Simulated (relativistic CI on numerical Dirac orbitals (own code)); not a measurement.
Calculated at this level of theory: Dirac-Coulomb-Breit CI, KLI orbitals optimised for each configuration, model QED (radiative potential, 1s self-energy scaled to tabulated hydrogen-like ionisation energies), unscaled Slater integrals (own radial code, finite nucleus).

The strongest absorption lines from the ground level of an ion, among the configurations computed and to levels below about 7160 eV (vacuum wavelength in nm, gf): 0.22774 (0.53), 0.25807 (0.066), 0.27195 (1.7), 0.27704 (0.13), 0.32267 (0.41), 0.93162 (0.76), 2.1148 (0.53), 3.7838 (0.014).

Task: Which ion is it?
A. Pa⁷³⁺
B. Pa⁷⁵⁺
C. Au⁶¹⁺
D. Lr⁸⁵⁺

Result: A. Pa⁷³⁺ has 18 electrons and the ground level 3s²3p⁶ ¹S0; the strongest line goes to 3s²3p⁵4d ¹P°1. The pattern of lines fixes the number of electrons, and along that sequence the line energies rise steadily with the charge (about as its square where n changes within one kind of shell, about linearly where n is kept but much faster in heavy ions where fine structure, which grows about as Z⁴, sets the gap, and irregularly where shells cross), which fixes Z. Configurations outside the model, such as inner-shell arrays, can give stronger lines. At this charge energies of transitions that change n are usually good to better than 1 %, and those within a shell (Δn = 0) to a few per cent.

LS names give the leading component of a level, which can be under half, so a name can repeat, a term be missing and a line seem to break the LS rules.

Timing: the run behind this needed 2.1 s (wall time) on one thread of Intel Xeon Platinum 8488C (Sapphire Rapids). The host was shared, so the time is rough.
